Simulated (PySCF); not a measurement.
Ranking problems on computed properties.

Species are written as SMILES; each is one conformer at its optimised geometry, gas phase, non-relativistic unless stated. Electronic properties by PySCF.

The conformers computed, where there is a choice (atom-mapped SMILES and torsion angles):
- `[CH3:1][CH2:2][Si@@H:3]1[SiH2:4][SiH2:5][Si@@H:6]1[O:7][SiH3:8]`: C1–C2–Si3–Si4 167°, Si5–Si6–O7–Si8 -37°
- `[H]/[N:4]=[CH:3]\[C:2](=[CH2:1])[C:5]([F:6])([F:7])[F:8]`: C1–C2–C3–N4 180°, C1–C2–C5–F6 -1°
- `[CH3:1][Si@@H:2]1[Si@H:3]([CH3:4])[SiH2:5][Si@@H:6]1[O:7][SiH3:8]`: Si5–Si6–O7–Si8 -50°
- `[OH:1][Si@H:2]([CH2:3][SiH3:4])[O:5][SiH3:6]`: O1–Si2–C3–Si4 -63°, O1–Si2–O5–Si6 148°, H–O1–Si2–C3 65°
- `[CH2:1]=[CH:2][P:3]([CH2:4][CH3:5])[C:6]([F:7])=[C:8]([F:9])[F:10]`: C1–C2–P3–C4 122°, C2–P3–C4–C5 -75°, C2–P3–C6–F7 -133°
- `[CH2:1]=[CH:2][C@@H:3]1[CH2:4][C@@:5]12[CH2:6][C@H:7]2[S:8][SiH3:9]`: C1–C2–C3–C4 -144°, C6–C7–S8–Si9 -75°
- `[CH3:1][NH:2][Si@H:3]1[CH2:4][Si@H:5]([O:6][CH3:7])[CH2:8]1`: C1–N2–Si3–C4 73°, C4–Si5–O6–C7 -170°

The conformers of `[SiH3][Si]1([SiH3])C[SiH2]O[SiH2]C1` aren't listed.

Question: Rank by smallest rotational constant, highest first (GFN2-xTB).
A. `CC[Si@@H]1[SiH2][SiH2][Si@@H]1O[SiH3]`
B. `C#Cc1ocpc1Cl`
C. `C[Si@@H]1[Si@H](C)[SiH2][Si@@H]1O[SiH3]`
D. `FC(F)(F)C(=C)/C=N\[H]`

Answer: D (1.467 GHz), B (0.842 GHz), C (0.575 GHz), A (0.491 GHz).

Give the two extremes of that set in cm⁻¹.

`CC[Si@@H]1[SiH2][SiH2][Si@@H]1O[SiH3]`: 0.0164 cm⁻¹; `[H]/N=C\C(=C)C(F)(F)F`: 0.0489 cm⁻¹.

Question: Rank by dipole moment, lowest first (PBE0/pcSseg-1 at GFN2-xTB geometries).
A. `C=C(/C=N\[H])C(F)(F)F`
B. `O[Si@H](C[SiH3])O[SiH3]`
C. `C=C[C@@H]1C[C@@]12C[C@H]2S[SiH3]`
D. `C=CP(CC)C(F)=C(F)F`
E. `CC[Si@@H]1[SiH2][SiH2][Si@@H]1O[SiH3]`
F. `C[Si@@H]1[Si@H](C)[SiH2][Si@@H]1O[SiH3]`

Answer: E (0.90 D), F (1.19 D), B (1.43 D), C (1.87 D), D (2.30 D), A (2.85 D).

Give the two extremes of that set in atomic units.

`CC[Si@@H]1[SiH2][SiH2][Si@@H]1O[SiH3]`: 0.35 au; `[H]/N=C\C(=C)C(F)(F)F`: 1.12 au.

Question: Rank by HOMO–LUMO gap, lowest first (PBE0/pcSseg-1 at GFN2-xTB geometries).
A. `[H]/N=C\C(=C)C(F)(F)F`
B. `C[Si@@H]1[Si@H](C)[SiH2][Si@@H]1O[SiH3]`
C. `[SiH3][Si]1([SiH3])C[SiH2]O[SiH2]C1`
D. `C=CP(CC)C(F)=C(F)F`

Answer: B (5.26 eV), A (5.90 eV), D (6.11 eV), C (6.98 eV).

Give the two extremes of that set in kcal/mol.

`C[Si@@H]1[Si@H](C)[SiH2][Si@@H]1O[SiH3]`: 121 kcal/mol; `[SiH3][Si]1([SiH3])C[SiH2]O[SiH2]C1`: 161 kcal/mol.

Question: Rank by HOMO energy, highest first (PBE0/pcSseg-1 at GFN2-xTB geometries).
A. `C=CP(CC)C(F)=C(F)F`
B. `[H]/N=C\C(=C)C(F)(F)F`
C. `C[Si@@H]1[Si@H](C)[SiH2][Si@@H]1O[SiH3]`
D. `CN[Si@H]1C[Si@H](OC)C1`
E. `O[Si@H](C[SiH3])O[SiH3]`
F. `C1[SiH2]O[SiH2]C[Si]1([SiH3])[SiH3]`
G. `CC[Si@H]1[Si@H]([SiH2][SiH2]1)O[SiH3]`

Answer: D (-6.61 eV), A (-6.74 eV), C (-6.94 eV), G (-7.11 eV), F (-7.66 eV), B (-7.89 eV), E (-8.22 eV).

Give the two extremes of that set in hartree.

`O[Si@H](C[SiH3])O[SiH3]`: -0.302 Eh; `CN[Si@H]1C[Si@H](OC)C1`: -0.243 Eh.

Time and hardware: 9 timed runs behind this (inputs of 10 to 22 atoms) took 18 s to 2.9 min of wall time each (median 78 s), on one thread of various Arm Neoverse and Intel Xeon processors (where recorded). Some hosts were shared with other jobs, which can slow a run.
